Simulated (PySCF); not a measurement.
**Static response to an electric field**

Species: Te(eta1-allyl)2, C6H10Te.
Geometry (PBE0-D3(BJ)/def2-SVP, Å), atoms numbered from 1 in this order:
```xyz
17
C6H10Te angstrom
Te     0.0104   -0.0897   -0.9686
C      1.5890    0.2952    0.4949
C      2.8986   -0.0927   -0.0836
C      3.8205    0.7674   -0.5268
H      1.3254   -0.3213    1.3666
H      1.5500    1.3585    0.7667
H      3.0866   -1.1699   -0.1711
H      3.6655    1.8499   -0.4723
H      4.7617    0.4188   -0.9585
C     -1.5913   -0.2668    0.5101
C     -2.8873    0.0862   -0.1189
C     -3.8363   -0.7930   -0.4544
H     -1.3154    0.4371    1.3089
H     -1.5834   -1.2927    0.9018
H     -3.0407    1.1492   -0.3421
H     -3.7155   -1.8642   -0.2622
H     -4.7663   -0.4726   -0.9303
```

Level: CAM-B3LYP/def2-SVPD (PySCF), static field, nuclei fixed, core orbitals frozen in the response. The polarisability tensor in these axes (au):

```
x   181.44  20.55  -0.98
y    20.55 101.38  -0.32
z    -0.98  -0.32  95.65
```

**Question.** What are the eigenvalues, a third of the trace, and Δα (Δα² = ½Σ(αi − αj)² over the three pairs)?

**Answer.** Principal values 95.63, 96.42 and 186.42 au; mean 126.16 au = 18.69 Å³ = 20.80 × 10⁻⁴⁰ C²·m²/J; Δα = 90.40 au (72 % of the mean).

**Question.** What is the dipole moment, and where does it point?

**Answer.** (0.00, 0.09, 1.28) D, 1.28 D in size, pointing from the negative to the positive side. Measured along this direction, the outermost atoms are Te1, H17 and H9 at the negative end and H5 and H13 at the positive end.

**Question.** What would n − 1 = 2πNα be for an ideal gas of these molecules at 400 K and 1 atm, electronic part alone?

**Answer.** N = p/kT = 1.8347 × 10¹⁹ cm⁻³, so n − 1 = 2π × N × 18.69 × 10⁻²⁴ cm³ = 2155 × 10⁻⁶ at long wavelengths, for an ideal gas.

**Question.** Rayleigh depolarisation ratio (linearly polarised light, static tensor)?

**Answer.** ρ = 3Δα²/(45ᾱ² + 4Δα²) = 24516.0/(716195 + 32688.0) = 0.0327.

**Question.** Along which axes do the principal values lie, and how far do the nuclei extend along each?

**Answer.** Largest value along (0.97, 0.23, -0.01), where the nuclei span 9.47 Å; middle along (-0.23, 0.97, -0.10), 3.70 Å; least along (-0.01, 0.10, 1.00), 2.33 Å. The response follows the extents in order.

**Question.** How large is μ²/3kT at 500 K beside α?

**Answer.** In Gaussian units μ²/3kT = 7.92 Å³ against 18.69 Å³, a ratio of 0.42; the Debye molar polarisation (4π/3)N_A(α + μ²/3kT) is 67.1 cm³/mol, leaving out the vibrational part.

The structure is a single PBE0-D3(BJ)/def2-SVP conformer in the gas phase; no vibrational or solvent corrections. Atoms past krypton carry effective core potentials; spin–orbit coupling is left out.

Time and hardware: the TDDFT CAM-B3LYP/def2-SVPD run behind this (17 atoms in its input) needed 2.5 min of wall time on one thread of Arm Neoverse N1, with a peak memory of 1.2 GiB. The host was shared, so the time is rough.
